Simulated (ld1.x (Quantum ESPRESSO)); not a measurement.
Building the TM potential for Fr (LDA (PZ), scalar-relativistic).

| Quantity | Value |
| --- | --- |
| Element | Fr |
| Generator | ld1.x (Quantum ESPRESSO) 7.5 |
| Type | norm-conserving Troullier–Martins (Kleinman–Bylander form) |
| Functional | LDA (PZ) |
| Relativity | scalar-relativistic |
| Frozen core | [Rn] |
| Valence charge | 1 |
| Reference configuration | 6d0 7s1 7p0 |
| Partial waves | 7s (bound): rc 4.20 bohr; 7p (bound, empty): rc 3.90 bohr; 6d (bound, empty): rc 4.20 bohr |
| Local potential | all-electron potential smoothed inside 3.30 bohr (lloc = -2) |
| Core correction | none |

- Cutoffs needed: 6 Ry and 6 Ry (the cutoffs (Ry, on a coarse ladder) from which the occupation-weighted sum of valence levels, in a spherical-Bessel basis at the reference potential, stays within 10 and 1 mRy of its value at 400 Ry)
- Ghost test: ghost state, extra bound levels that the all-electron valence spectrum of the same l lacks: p at -179.0 eV; a true bound ghost makes a file unfit for plane-wave use (spherical-Bessel basis up to 400 Ry, 20 bohr box)
- Configuration tests: 2 of 6 tests not solved or not reliable

The run behind this needed 2.5 s on one thread (processor not recorded).
